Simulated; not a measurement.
Reactions of BH$_{6}$N$_{3}$ (`NB(N)N`).

Isolated molecules relaxed with PBE0-D4/def2-TZVP; ΔE leaves out vibrations. CCSD(T)/CBS adds triple-zeta CCSD(T) − MP2 to the extrapolated MP2 energy (def2 sets, frozen cores). This one scheme is used for every species. For Br outer-core shells are correlated without core-valence functions, which leaves a few kJ/mol of doubt a bond. Scalar relativity is left out up to krypton. One conformer a species, not always the lowest. Close contacts that the SMILES don't draw, and that count in the energies: H···Al 1.99 Å in `O[CH2][Al]1[BH][CH2]1`; S···Al 2.53 Å in `F[SiH]([AlH2])S`.

| reaction | MP2/CBS(def2) (eV) | HF/CBS(def2) (eV) | CCSD(T)/CBS(def2) (eV) |
| --- | --- | --- | --- |
| `NB(N)N` + `CC(C)O[SiH3]` → `CC(C)OB(N)N` + `N[SiH3]` | 0.11 | 0.14 | 0.09 |
| `NB(N)N` + `O[CH2][Al]1[BH][CH2]1` → `NB(N)CO` + `[NH2][Al]1[BH][CH2]1` | -0.40 | -0.40 | -0.40 |
| `NB(N)N` + `F[SiH]([AlH2])S` → `N[B](N)[AlH2]` + `N[SiH](F)S` | 0.19 | 0.05 | 0.21 |
| `NB(N)N` + `COB(F)F` → `COB(N)N` + `NB(F)F` | -0.19 | -0.17 | -0.19 |
| `NB(N)N` + CH₃OH → `COB(N)N` + NH₃ | -0.40 | -0.40 | -0.41 |
| `NB(N)N` + `OCc1ccccc1` → `NB(N)O` + `NCc1ccccc1` | -0.50 | -0.47 | -0.48 |
| `NB(N)N` + `O[Si](F)(Br)O[SiH3]` → `NB(N)O[SiH3]` + `N[Si](O)(F)Br` | 0.18 | 0.21 | 0.17 |
| `NB(N)N` + `CC(=O)OC(C)C` → `CC(C)OB(N)N` + `CC(N)=O` | -0.22 | -0.24 | -0.21 |
| `NB(N)N` + `O[SiH](O)[AlH2]` → `N[B](N)[AlH2]` + `N[SiH](O)O` | -0.04 | 0.05 | -0.01 |

Largest T1 diagnostic: 0.014, for `CC(N)=O`.

Wall-clock times of runs on species here (4 to 18 atoms): PBE0-D4/def2-TZVP relaxation (25 runs), 2.4 to 79 s each on 2 to 4 threads, plus one NVIDIA H100 GPU for 5 of the runs; PBE0-D4/def2-TZVP vibrational analysis (19 runs), 7.5 s to 9 min each on 2 to 4 threads, plus one NVIDIA H100 GPU for one of the runs. They ran on various AMD EPYC and Arm Neoverse processors (where recorded). Some hosts and some GPUs were shared with other jobs. The program was a development build.
